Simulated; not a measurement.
Relaxation of CH4AlFO (8 atoms, charge 0, multiplicity 1), to a largest force component of 0.015 eV/Å in at most 40 steps.

Level of theory: RKS PBE0-D4/def2-SVP.

```xyz
8
Properties=species:S:1:pos:R:3
F -1.064 2.164 0.018
C -0.283 1.115 0.158
O -0.900 0.010 -0.484
Al 0.304 -1.465 -0.284
H -0.150 0.929 1.232
H 0.700 1.383 -0.307
H 0.240 -2.393 0.968
H 1.435 -1.650 -1.393
```

Where does it end, and by what steps?

The run ended unconverged. The force dipped under the threshold on the way, but the program's further checks kept it going. After 39 steps the energy has fallen by 0.927 eV; H8 moved furthest, 1.64 Å.

```tsv
step	energy less start (eV)	largest force component (eV/Å)	accepted
0	0.0000	2.862	yes
2	-0.5455	1.320	yes
4	-0.7256	0.603	yes
6	-0.7899	0.717	yes
8	-0.8580	0.301	yes
10	-0.8815	0.711	yes
12	-0.9007	0.051	yes
14	-0.8987	0.281	no
16	-0.9137	0.020	yes
18	-0.9157	0.155	yes
20	-0.9184	0.096	yes
22	-0.9149	0.384	no
24	-0.9209	0.030	yes
26	-0.9217	0.029	yes
28	-0.9228	0.166	yes
30	-0.9245	0.030	yes
32	-0.9172	0.349	no
34	-0.9257	0.020	yes
36	-0.9262	0.045	yes
38	-0.9265	0.035	yes
39	-0.9266	0.030	yes
```

```xyz
8
Properties=species:S:1:pos:R:3
F -0.435 1.436 -0.997
C -0.056 1.247 0.311
O 0.191 -0.060 0.565
Al 0.192 -1.561 -0.264
H -0.880 1.619 0.949
H 0.851 1.857 0.482
H 0.576 -2.778 0.665
H -0.157 -1.668 -1.802
```

Run time: 87 s on 1 thread of Intel(R) Xeon(R) Platinum 8488C (Sapphire Rapids), on a shared host, peak memory 0.17 GiB.
